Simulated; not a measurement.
Lv19+, configuration [Hg] 5f(5/2: 5, 7/2: 8) 6p(1/2: 2, 3/2: 2) (not the ground configuration). All-electron calculation, Dirac Kohn-Sham, relativistic LDA (MacDonald-Vosko exchange, VWN5 correlation), spin-unpolarised, spherical densities, finite nucleus; Fermi nuclear charge, rms radius 6.12 fm (estimated from 0.836 A^(1/3) + 0.57 fm). Program: a radial shooting solver on a logarithmic mesh with Libxc functionals.

Spin-orbit splittings of the eigenvalues, e(l+1/2) - e(l-1/2), with zeta = 2 splitting/(2l+1) and mean radii in bohr:

shell  occ.  splitting (eV)  zeta (eV)  <r> j=l-1/2  <r> j=l+1/2
2p        6           13030       8690      0.02890      0.04296
3p        6            3179       2119      0.09248       0.1175
3d       10           521.7      208.7      0.09985       0.1065
4p        6           919.2      612.8       0.2105       0.2558
4d       10           143.6      57.42       0.2464       0.2581
4f       14           43.01      12.29       0.2366       0.2420
5p        6           274.7      183.2       0.4268       0.5118
5d       10           38.78      15.51       0.5335       0.5569
5f       13           9.292      2.655       0.6087       0.6206
6p        4           77.72      51.81       0.8390       0.9836

Run time: the run behind this took 0.25 s on one thread (processor not recorded).
